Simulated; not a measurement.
Calculated with an electronic-structure code (gas phase, PBE0-D4/def2-TZVP geometries, no zero-point term in ΔE). CCSD(T)/CBS adds triple-zeta CCSD(T) − MP2 to the extrapolated MP2 energy (def2 sets, frozen cores). This one scheme is used for every species. DFT in def2-TZVPP. For Ge outer-core shells are correlated without core-valence functions, which leaves a few kJ/mol of doubt a bond. Scalar relativity is left out up to krypton. Each species was taken in one conformer, which may not be the lowest.

Reaction (formal exchange of groups at the Si–O bond): `O=CO[SiH3]` + `[CH2]1[NH][GeH2]1` → `[SiH3][GeH]1[CH2][NH]1` + `O=CO`

| level | ΔE (kJ/mol) |
| --- | --- |
| r2SCAN-D4 | 42.5 |
| CCSD/def2-TZVPP | 53.8 |

Q: What does CCSD(T)/CBS give? (An estimate is asked.)

A: the program gave: +49.7 kJ/mol. The listed levels differ from it by -7.2, 4.1 kJ/mol.

Largest T1 diagnostic among the species: 0.016.

From PBE to PBE0 (25 % exact exchange), in def2-TZVPP and without D4, ΔE moves by +7.1 kJ/mol. In def2-TZVPP, CCSD(T) changes the Hartree–Fock value by −24.0 kJ/mol (the triples alone add −3.6 kJ/mol) and MP2 changes it by −22.0 kJ/mol.

CCSD(T)/CBS has its own doubt, a few kJ/mol and more with outer-core shells, so smaller differences from it don't rank the levels.

Wall times of runs on species here (5 to 11 atoms): PBE0-D4/def2-TZVPP single point (4 runs), 1.6 to 3.8 s each on 2 to 4 threads; PBE0-D4/def2-TZVP vibrational analysis (3 runs), 51 to 94 s each on 2 threads. They ran on various AMD EPYC and Arm Neoverse processors. The hosts were shared, so the times are rough. The program was a development build.
